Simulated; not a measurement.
Reactions of C2H2F2OTi, SMILES `C#[C][Ti]([OH])([F])[F]`.

Program: an electronic-structure code. Geometries: PBE0-D4/def2-TZVP. ΔE: electronic, gas phase. CCSD(T)/CBS is the MP2 limit (def2-TZVPP, def2-QZVPP) plus CCSD(T) − MP2 in def2-TZVPP, frozen cores. This one scheme is used for every species. Functionals use def2-TZVPP. B3LYP here is the variant with VWN-RPA as its local correlation; programs differ in this. For Br, Se, Ti outer-core shells are correlated without core-valence functions, which leaves a few kJ/mol of doubt a bond. Scalar relativity is left out up to krypton. Each species was taken in one conformer, which may not be the lowest.

| reaction | PBE-D4 (eV) | B3LYP-D4 (eV) | CCSD(T)/CBS(def2) (eV) |
| --- | --- | --- | --- |
| `C#[C][Ti]([OH])([F])[F]` + `O=C/C=C\O` → `[OH][Ti-]1([F])([F])[O]C=CC=[O+]1` + `C#C` | -1.26 | -1.44 | -1.49 |
| `C#[C][Ti]([OH])([F])[F]` + H–F → `[OH][Ti]([F])([F])[F]` + `C#C` | -1.48 | -1.50 | -1.37 |
| `C#[C][Ti]([OH])([F])[F]` + `C[Se][SiH2]S` → `C[Se][Ti]([OH])([F])[F]` + `C#C[SiH2]S` | -0.42 | -0.44 | -0.42 |
| `C#[C][Ti]([OH])([F])[F]` + `[ZnH][Br]` → `[OH][Ti]([F])([F])[Br]` + `C#[C][ZnH]` | -0.22 | -0.16 | -0.10 |

Largest T1 diagnostic: 0.023, for `[OH][Ti-]1([F])([F])[O]C=CC=[O+]1`.

Wall times of runs on species here: PBE0-D4/def2-TZVP vibrational analysis (8 runs), 1.2 s to 2.2 min each. They ran on 2 to 4 threads of various AMD EPYC, Arm Neoverse and Intel Xeon processors (where recorded), plus one NVIDIA H100 GPU for one of the runs. Some shared hosts and GPUs; development build.
